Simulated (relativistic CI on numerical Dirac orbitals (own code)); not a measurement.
**Bk⁷⁵⁺: what numerical and physical settings do to a radial Dirac CI calculation**

Reference input:

```
atom Bk  Z=97  charge=75  electrons=22
nucleus A=247  rms_radius_fm=5.8153
hamiltonian dirac-coulomb  breit=on  qed=on  c_scale=1
orbitals kli  potential=per-configuration
slater_scale 1
correlation none
mixing on
grid step=0.0125 r_max=2
scf mixing=0.4 start=green max_iterations=150 tolerance=2e-08 node_fill=0.05
configurations
  [Ar] 3d4
  [Ne] 3s2 3p5 3d5
  [Ne] 3s 3p6 3d5
  [Ne] 3p6 3d6
  [Ar] 3d3 4s
end
```

Computed lowest total energy -25670.02575 Ha, first excitation 1986281.4 cm⁻¹, 43 SCF steps. Runs with settings changed; * marks those that are bad on purpose (the QED terms keep the true α when c is scaled):

```csv
Changed,Outcome,Lowest level,ΔE (Ha),First excitation (cm⁻¹),SCF steps,Message
"iteration limit 20, grid step 0.03",converged,3s2 3p6 3d4 3P_0,0.000383,1986281.9,42,
speed of light × 0.8,converged,3s2 3p6 3d4 3P_0,-2930,3210094.8,47,
"node fill of the KLI weights 0.2, grid step 0.03",converged,3s2 3p6 3d4 3P_0,-0.038,1986964.7,43,
grid step 0.15 *,converged,3s2 3p6 3d4 3P_0,0.0109,1990064.7,45,orbitals of one symmetry overlap by 3.2e-04; an occupied orbital reaches the end of the grid
end of the grid at 0.3 bohr *,not converged,,,,9,orbital 2s not found
```
